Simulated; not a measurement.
A structure relaxed at PBE0-D4/def2-TZVP, charge 0, multiplicity 1:

```tsv
atom	x (Å)	y (Å)	z (Å)
F1	0.678	2.914	-0.254
C2	-0.233	2.036	-0.799
C3	-0.068	0.651	-0.251
C4	-0.899	-0.364	-0.714
C5	-0.773	-1.653	-0.226
C6	0.189	-1.942	0.734
C7	1.018	-0.933	1.197
C8	0.892	0.360	0.707
H9	-1.235	2.421	-0.580
H10	-0.091	2.042	-1.885
H11	-1.653	-0.145	-1.465
H12	-1.426	-2.436	-0.594
H13	0.289	-2.950	1.117
H14	1.771	-1.151	1.945
H15	1.540	1.149	1.068
```

(1) Give its formula and SMILES.

(2) Point group (tolerance 0.08 Å, 0.16 Å for H)?

(3) Summarise the bond lengths by kind.

Answers

(1) C7H7F, `FCc1ccccc1`.

(2) Cs.

(3) 1 × C–F 1.378 Å; 7 × C–C 1.384 to 1.499 Å; 7 × C–H 1.083 to 1.095 Å.

Computed with an electronic-structure code.

Wall time of a run on this molecule: PBE0-D4/def2-TZVP vibrational analysis, 10 min. It ran on 4 threads of Arm Neoverse V1. Shared host; development build.
